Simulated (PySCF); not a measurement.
C3H7FGeO2: core ionisation energies

Compound: C3H7FGeO2.
Atom-mapped SMILES: `[F:1][CH2:2][C@@H:3]1[CH2:4][O:5][GeH2:6][O:7]1`

Geometry (PBE0-D3(BJ)/def2-SVP, Å), atoms numbered from 1 in this order:
```xyz
14
C3H7FGeO2 angstrom
F     -2.326    0.786    1.239
C     -1.850   -0.120    0.325
C     -0.352   -0.256    0.479
C      0.393    1.076    0.302
O      1.735    0.804   -0.041
Ge     1.778   -0.724   -0.965
O      0.100   -1.161   -0.510
H     -2.342   -1.093    0.483
H     -2.084    0.232   -0.695
H     -0.130   -0.658    1.488
H     -0.101    1.673   -0.493
H      0.368    1.666    1.230
H      2.848   -1.657   -0.383
H      1.858   -0.544   -2.488
```

Level of theory: delta-SCF UKS SCAN, pcX-2 on the ionised atom, pcseg-1 elsewhere, spin-free X2C (PySCF 2.14.0). Vertical ΔSCF values, vacuum level as zero.

Task: Give the core binding energies atom by atom.

Result: 
```tsv
atom(s)	bonded to	level	binding energy (eV)	above the level's lowest (eV)	count
F1	C	F 1s	692.65	0.00	1
C2	F, C and 2 H	C 1s	293.12	+0.90	1
C3	O, 2 C and H	C 1s	292.33	+0.11	1
C4	O, C and 2 H	C 1s	292.22	0.00	1
O5	C and Ge	O 1s	537.85	0.00	1
O7	C and Ge	O 1s	537.92	+0.07	1
```

Lowest listed C 1s: C4, bonded to O, C and 2 H. Highest, 0.90 eV above it: C2, bonded to F, C and 2 H. Summing the Pauling electronegativity differences to the bonded atoms, each weighted by its formal bond order, gives +0.19 for the lowest site and +0.73 for the highest; no listed site has a larger sum than the highest.

The 2 O 1s values lie within 0.07 eV of each other; Gaussian lines of 0.5 eV full width would blend them into one maximum.

Task: Which effective nuclear charge Zeff reproduces each element's mean 1s value in the hydrogen-like formula E = 13.606 eV × Zeff²?

Result: C (Z = 6): mean 292.6 eV, Zeff = 4.64, Z − Zeff = 1.36; O (Z = 8): mean 537.9 eV, Zeff = 6.29, Z − Zeff = 1.71; F (Z = 9): mean 692.7 eV, Zeff = 7.14, Z − Zeff = 1.86. Means run over the listed sites, weighted by atom count.

No level of germanium is listed. One conformer (not necessarily the lowest) at the PBE0-D3(BJ)/def2-SVP geometry, without solvent, vibrations or thermal averaging.

Cost: the PySCF run behind this (14 atoms in its input) took 63 s on one thread of Arm Neoverse V1, with a peak memory of 0.59 GiB. The host was shared, so the time is rough.
